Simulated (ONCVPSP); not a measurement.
**Building the ONCV potential for oxygen (O) (LDA (Perdew-Zunger), non-relativistic).**

```json
{
 "Element": "oxygen (O)",
 "Generator": "ONCVPSP 4.0.1",
 "Type": "optimised norm-conserving Vanderbilt (ONCV)",
 "Functional": "LDA (Perdew-Zunger)",
 "Relativity": "non-relativistic",
 "Frozen core": "[He]",
 "Valence charge": "6",
 "Reference configuration": "2s2 2p3.75 (charge +0.25)",
 "Partial waves": "2s: rc 0.90 bohr, ncon 3, nbas 6, qcut 7.2 1/bohr, 2 projectors, debl 0.8 Ha; 2p: rc 1.65 bohr, ncon 4, nbas 7, qcut 9.6 1/bohr, 2 projectors, debl 0.9 Ha; d scattering state at 0.41 Ha: rc 1.55 bohr, ncon 4, nbas 8, qcut 6.6 1/bohr, 3 projectors, debl 1.9 Ha",
 "Local potential": "polynomial inside 0.90 bohr (lpopt 3, dvloc0 2 Ha)",
 "Core correction": "none"
}
```

In the s channel the program set the typed energies aside and used -1.003, 0.250 Ha.

All-electron outer shells of the reference configuration (LDA (Perdew-Zunger), non-relativistic, ld1.x):

```csv
shell,level (eV),outermost node (bohr),outermost maximum (bohr)
1s,-514.63,–,0.13
2s,-27.29,0.28,0.87
2p,-12.70,–,0.81
```

(1) Estimate the cutoffs (Ha) at which the residual kinetic energy of the hardest occupied pseudo-wave falls to 1 and 0.1 mHa per electron.

(2) Does the potential have ghost states?

(3) Which valence shell sets the plane-wave cutoff?

(4) Tests: 2s2 2p4; 2s2 2p3; 2s2 2p2; 2s1 2p4. Which has the largest error in its energy relative to the reference configuration, and how large is it?

## Answers

(1) 52 Ha and 118 Ha.

(2) No bound ghost flagged; GHOST(+) flags only above 600 eV.

(3) 2s: 52 Ha for 1 mHa per electron, against 28 Ha for 2p.

(4) 2s2 2p2, with +246 meV (all-electron minus pseudo) on +47.57 eV.

Time and hardware: the ONCVPSP run behind this took 3.8 s of wall time on one thread (processor not recorded).
